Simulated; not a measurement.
The numbers below are computed, except where a source is named.
Ionisation ladder of curium, from Cm I to Cm XXII. Each ion is in the ground configuration listed by NIST, and IE = E(next ion) - E(this ion). Code: a radial shooting solver on a logarithmic mesh with Libxc functionals. Model: non-relativistic Kohn-Sham, TPSS, spin-polarised, spherical densities, point nucleus; open shells are filled with parallel spins first (spin-orbit coupling, left out, can overturn this in heavy ions); meta-GGA in the generalised Kohn-Sham scheme; relativity is left out, which matters for an element this heavy.

species        configuration  E (hartree)  IE, Delta-SCF (eV)  <r> HOMO (bohr)  IE, NIST (eV)       kind  error (eV)
Cm I        [Rn] 5f7 6d1 7s2  -28396.5705               7.567             4.71          5.992       exp.      +1.575
Cm II           [Rn] 5f7 7s2  -28396.2924               1.108             4.07           12.4  semi-emp.     -11.292
Cm III              [Rn] 5f8  -28396.2517              27.370             1.18           20.1  semi-emp.      +7.270
Cm IV               [Rn] 5f7  -28395.2459              47.641             1.10           37.7  semi-emp.      +9.941
Cm V                [Rn] 5f6  -28393.4951              64.564             1.06             51     theory     +13.564
Cm VI               [Rn] 5f5  -28391.1224              82.513             1.03             69     theory     +13.413
Cm VII              [Rn] 5f4  -28388.0902              90.300             1.59             97     theory      -6.700
Cm VIII         [Hg] 5f5 6p4  -28384.7717              105.52             1.58            112     theory        -6.5
Cm IX           [Hg] 5f5 6p3  -28380.8939              125.00             1.53            128     theory        -3.0
Cm X            [Hg] 5f5 6p2  -28376.3002              146.93             1.51            144     theory        +2.9
Cm XI           [Hg] 5f4 6p2  -28370.9007              168.17             1.47            167     theory        +1.2
Cm XII          [Hg] 5f3 6p2  -28364.7204              190.13             1.44            190     theory        +0.1
Cm XIII         [Hg] 5f2 6p2  -28357.7333              212.75             1.41            213     theory        -0.2
Cm XIV          [Hg] 5f1 6p2  -28349.9147              209.95             1.38            235     theory       -25.0
Cm XV           [Hg] 5f1 6p1  -28342.1990              225.31             1.37            253     theory       -27.7
Cm XVI              [Hg] 5f1  -28333.9189              274.07             1.29            272     theory        +2.1
Cm XVII                 [Hg]  -28323.8469              283.41             1.27            311     theory       -27.6
Cm XVIII  [Xe] 4f14 5d10 6s1  -28313.4318              302.02             1.25            332     theory       -30.0
Cm XIX        [Xe] 4f14 5d10  -28302.3329              469.01            0.754            460     theory        +9.0
Cm XX          [Xe] 4f14 5d9  -28285.0970              497.90            0.747            489     theory        +8.9
Cm XXI         [Xe] 4f14 5d8  -28266.7994              527.08            0.740            518     theory        +9.1
Cm XXII        [Xe] 4f14 5d7  -28247.4294              556.52            0.734            550     theory        +6.5

Reference values: NIST Atomic Spectra Database (exp. = measured, semi-emp. = semi-empirical, theory = theoretical value adopted there). Errors are taken from the NIST values before rounding. The ionisation energy per charge of the ion left behind rises most, in proportion, at Cm III ([Rn] 5f8), from 0.554 to 9.123 eV. Against the entries that are not theoretical the mean signed error is -0.6 % and the largest -91.1 %. Relativity is left out here, which matters for elements this heavy. Open shells are spherical and high-spin; term and fine-structure splittings are not resolved. Where the value falls from one ion to the next, the NIST configurations are not the lowest of this model.

Time and hardware: 23 timed runs behind this took 0.2 to 0.27 s of wall time each (median 0.23 s), on one thread (processor not recorded).
